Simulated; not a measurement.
Compare A (`B[Si@@H]1C[C@H]1F`) with its isomer B (`C[C@H]1B[Si@@H]1F`).

Isolated molecules relaxed with PBE0-D4/def2-TZVP; ΔE leaves out vibrations. CCSD(T)/CBS is the MP2 limit (def2-TZVPP, def2-QZVPP) plus CCSD(T) − MP2 in def2-TZVPP, frozen cores. DFT in def2-TZVPP. B3LYP here is the variant with VWN-RPA as its local correlation; programs differ in this.

A:

```xyz
11

B    -0.252   -0.895    1.906
Si    0.132    0.533    0.636
C    -0.677    0.474   -1.088
C     0.701   -0.060   -1.104
F     1.634    0.678   -1.772
H    -0.094   -0.796    3.085
H    -0.643   -1.935    1.463
H     0.647    1.883    0.950
H    -1.496   -0.213   -1.269
H    -0.798    1.453   -1.541
H     0.845   -1.124   -1.267
```

B:

Z-matrix (Å, degrees):
```
C
C 1 1.500
H 1 1.093 2 113.4
H 1 1.096 2 107.4 3 -117.8
H 1 1.093 2 113.4 3 125.6
B 2 1.469 1 131.2 3 -137.7
Si 2 2.355 1 96.0 3 -93.4
H 2 1.094 1 112.1 3 53.1
H 6 1.191 2 128.6 1 -164.7
F 7 1.599 2 135.8 1 137.7
H 7 1.478 2 96.2 1 20.3
```

Q: Which is lower in electronic energy at CCSD(T)/CBS, and by how much? (Estimate.)

A: The calculation gave: B, by 48.5 kcal/mol.

Q: Give E(B) − E(A) in kcal/mol with ωB97M-V, B3LYP, PBE0-D4, CCSD/def2-TZVPP, HF/def2-TZVPP, MP2/def2-TZVPP, PBE-D4. (Best estimate.)

A: Computed: ωB97M-V -46.9, B3LYP -45.8, PBE0-D4 -44.6, CCSD/def2-TZVPP -46.8, HF/def2-TZVPP -42.6, MP2/def2-TZVPP -50.8, PBE-D4 -44.6. None reverses the order clearly.

Largest T1 diagnostic: 0.017.

The D4 term adds −0.9 kcal/mol with B3LYP and −0.4 kcal/mol with PBE0; it sums over pairs of atoms, weighted by their polarisabilities, and B3LYP, whose exchange is more repulsive, gets the larger term. In def2-TZVPP, CCSD(T) changes the Hartree–Fock value by −5.1 kcal/mol (the triples alone add −0.9 kcal/mol) and MP2 changes it by −8.2 kcal/mol.

Wall-clock times of runs on species here (11 atoms): PBE-D4/def2-TZVPP single point (2 runs), 2.6 to 2.8 s each; PBE0-D4/def2-TZVPP single point (2 runs), 2.7 to 3.3 s each; wB97M-V/def2-TZVPP single point (2 runs), 11 to 12 s each; MP2/def2-QZVPP single point (2 runs), 22 to 26 s each; PBE0-D4/def2-TZVP relaxation (2 runs), 36 to 75 s each; CCSD(T)/def2-TZVPP single point (2 runs), 2.3 to 2.5 min each. They ran on 4 threads of Arm Neoverse V1. The hosts were shared with other jobs. The program was a development build.
